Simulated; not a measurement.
CH₃FSeZn (`[F][Zn][CH2][SeH]`). Total charge 0; spin multiplicity 1. The structure was optimised at the PBE0-D4/def2-TZVP level. It is one conformer, not always the lowest.

```xyz
7

F     0.143   -0.132    3.380
Zn    0.087    0.086    1.646
C     0.031    0.362   -0.254
Se   -0.212   -1.347   -1.162
H    -0.799    1.026   -0.496
H     0.967    0.818   -0.579
H    -0.216   -0.813   -2.535
```

(1) What is the dipole moment at PBE/def2-TZVPP? (An estimate is asked.)

(2) And with r2SCAN, B3LYP, ωB97M-V? (Estimate.)

(3) Give the Mulliken charges with PBE, r2SCAN, ωB97M-V in def2-TZVPP. (Best estimate.)

Results:

(1) The calculation gave: 2.88 D, with components (0.09, 1.66, -2.34) D in this frame, pointing from negative to positive charge.

(2) Computed: r2SCAN 2.97 D, B3LYP 2.98 D, ωB97M-V 2.93 D.

(3) Computed: 
```csv
atom,PBE,r2SCAN,ωB97M-V
F1,-0.42,-0.47,-0.48
Zn2,0.46,0.56,0.60
C3,-0.29,-0.27,-0.43
Se4,-0.09,-0.11,-0.09
H5,0.15,0.13,0.17
H6,0.15,0.13,0.17
H7,0.04,0.04,0.06
```

B3LYP here is the variant with VWN-RPA as its local correlation; programs differ in this.

Wall times of runs on this molecule (7 atoms): PBE0-D4/def2-TZVPP single point, 3.1 s; B97M-V/def2-TZVPP single point, 6 s; wB97M-V/def2-TZVPP single point, 11 s; PBE0-D4/def2-TZVP relaxation, 33 s; PBE0-D4/def2-TZVP vibrational analysis, 2.5 min. They ran on 4 threads (processor not recorded). The program was a development build.
